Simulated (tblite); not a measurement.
`CC(O[C@@H](C=O)C)=[O+]` [radical] (charge +1 and doublet state). Computed geometry: GFN2-xTB, gas phase. This method treats the open shell by occupation alone, without spin polarisation.

```
atom  x, y, z in Å
C1     2.6653   -0.0189    0.2787
C2     1.3686   -0.4762   -0.2862
O3     1.1571   -1.4947   -0.8780
O4     0.3698    0.4351   -0.0725
C5    -0.9199    0.0203   -0.3448
C6    -1.8669    1.1886   -0.3662
C7    -1.3935   -1.0587    0.7182
O8    -0.6487   -1.5645    1.4674
H9     2.9263    0.9238   -0.2069
H10    3.4353   -0.7643    0.0989
H11    2.5683    0.1750    1.3460
H12   -0.9266   -0.6036   -1.2674
H13   -1.8261    1.7548    0.5659
H14   -1.5529    1.8794   -1.1522
H15   -2.8888    0.8642   -0.5441
H16   -2.4750   -1.2515    0.6318
```

Which two atoms are farthest apart?

H10···H15, 6.56 Å; the next longest distance is 5.95 Å.

What is the repulsion energy of the bare nuclei, Σ ZA·ZB/RAB?

388.75 Eh over 120 pairs, with full nuclear charges and distances in bohr; the largest single term is 21.69 Eh (C7 with O8).

Work out the bond lengths C1–C2, C1–H9, C2=O3, C2–O4, C5–C7, C6–H14, C7=O8, C7–H16 in Å.

For C1–C2 the difference vector is (-1.2967, -0.4573, -0.5649) Å, of length 1.4865 Å. C1–C2 1.486; C1–H9 1.092; C2=O3 1.197; C2–O4 1.369; C5–C7 1.587; C6–H14 1.093; C7=O8 1.171; C7–H16 1.102 Å.

How far apart are these pairs, which share no bond: O3···H9, O3···H12, C6···H10, C6···H16, C7···H15?

O3···H9 3.071 Å (3 bonds apart); O3···H12 2.299 Å (4 bonds apart); C6···H10 5.670 Å (5 bonds apart); C6···H16 2.706 Å (3 bonds apart); C7···H15 2.744 Å (3 bonds apart).

What are the angles H9–C1–H10, C1–C2–O3, C6–C5–C7, O4–C5–C6, C6–C5–H12, H13–C6–H15, C5–C6–H13, O8–C7–H16?

From the scalar product of the two bond vectors; for H9–C1–H10 it is -0.4144 Å² over 1.0921 × 1.0867 Å², cos θ = -0.3492. H9–C1–H10 110.4°; C1–C2–O3 127.1°; C6–C5–C7 110.5°; O4–C5–C6 110.9°; C6–C5–H12 114.8°; H13–C6–H15 109.3°; C5–C6–H13 111.5°; O8–C7–H16 126.8°.

How far are the heavy atoms from their best plane (unweighted least squares)?

0.557 Å rms; C1 0.76, C2 0.15, O3 1.18, O4 0.31, C5 0.33, C6 0.06, C7 0.01, O8 0.53 Å (magnitudes).

Where is the centre of mass (commonest isotopes), and what is the radius of gyration?

Mass 116.047 u; centre at (0.099, -0.371, 0.067) Å; Rg = √(Σ m r²/M) = 1.925 Å. As Ia + Ib + Ic = 2 Σ m r², the three principal moments sum to 859.6 u·Å².

Write the matrix of distances between heavy atoms (Å, lower triangle).

```
C1    0.000
C2    1.486  0.000
O3    2.406  1.197  0.000
O4    2.366  1.369  2.234  0.000
C5    3.639  2.342  2.626  1.382  0.000
C6    4.734  3.640  4.075  2.378  1.504  0.000
C7    4.213  2.996  3.040  2.442  1.587  2.540  0.000
O8    3.845  2.886  2.961  2.722  2.423  3.525  1.171  0.000
```

GFN2-xTB frequencies show an imaginary mode (29i cm⁻¹), so the point is no minimum at that level.

Time: 0.36 s. Hardware: one thread of an Arm Neoverse V1, shared host with 32 logical CPUs at a one-minute load of 32. That covers the optimisation of the geometry.

One conformer stands for the species.
